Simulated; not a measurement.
Results of a calculation; reference values are marked as such.
Species: Re4+. Configuration: [Xe] 4f14 5d2.75 5f0.25 (fractional occupations, a model configuration). Code: a radial shooting solver on a logarithmic mesh with Libxc functionals. Model: scalar-relativistic Kohn-Sham, PBE, spin-polarised, spherical densities, finite nucleus; open shells are filled with parallel spins first (spin-orbit coupling, left out, can overturn this in heavy ions); Fermi nuclear charge, rms radius 5.3698 fm.

Local quantities along the radius. ELF = 1/(1 + alpha^2) is the electron localisation function; alpha = (tau - tau_W)/tau_unif compares the Pauli kinetic energy density with that of the uniform gas (summed over spins); -r V(r) is the screened charge that the Kohn-Sham potential of spin up presents (atomic units); s = |grad rho|/(2 (3 pi^2)^(1/3) rho^(4/3)) is the reduced gradient; 4 pi r^2 rho is in e/bohr. tau is taken from the large components.

r (bohr),ELF,alpha,-r V(r),s,4 pi r^2 rho
0.0006681,1.000,0.02209,74.75,1.108,4.369
0.0009054,0.999,0.02284,74.64,0.9326,7.020
0.001237,0.999,0.02432,74.47,0.7990,11.26
0.001676,0.999,0.02680,74.26,0.7053,17.54
0.00229,0.999,0.03101,73.97,0.6400,26.94
0.003104,0.999,0.03788,73.58,0.6018,39.62
0.004207,0.998,0.04977,73.06,0.5861,55.77
0.005747,0.995,0.07257,72.36,0.5928,74.53
0.007788,0.986,0.1180,71.45,0.6219,91.43
0.01064,0.952,0.2248,70.23,0.6729,101.8
0.01442,0.813,0.4794,68.71,0.7227,101.3
0.0197,0.486,1.029,66.71,0.6886,93.45
0.0267,0.332,1.420,64.26,0.4719,92.94
0.03618,0.505,0.9903,61.30,0.2881,111.5
0.04943,0.728,0.6120,57.61,0.3309,135.9
0.067,0.666,0.7087,53.30,0.4592,131.8
0.09153,0.367,1.313,48.15,0.4169,108.5
0.124,0.489,1.022,42.61,0.2119,116.1
0.1681,0.723,0.6196,36.64,0.3362,124.8
0.2297,0.441,1.126,30.22,0.5238,83.61
0.3113,0.344,1.382,24.00,0.1938,67.32
0.4252,0.704,0.6479,18.02,0.2657,78.40
0.5763,0.586,0.8407,13.12,0.5146,52.04
0.781,0.339,1.396,9.566,0.5538,25.38
1.067,0.551,0.9027,7.253,0.5223,15.66
1.446,0.598,0.8199,5.874,0.8499,7.887
1.976,0.275,1.625,5.064,1.528,2.299
2.677,0.040,4.916,4.656,2.590,0.4713
3.658,0.004,15.62,4.476,3.333,0.09944
4.957,0.001,29.16,4.366,5.361,0.02583
6.719,0.000,94.65,4.252,15.27,0.003082

On this mesh the ELF has minima near r = 0.027, 0.11, 0.27, 0.78 bohr, which separate the shells, and maxima near 0.058 (0.74), 0.17 (0.72), 0.43 (0.70), 1.2 (0.63).

Time and hardware: the calculation behind this needed 0.34 s on one thread (processor not recorded).
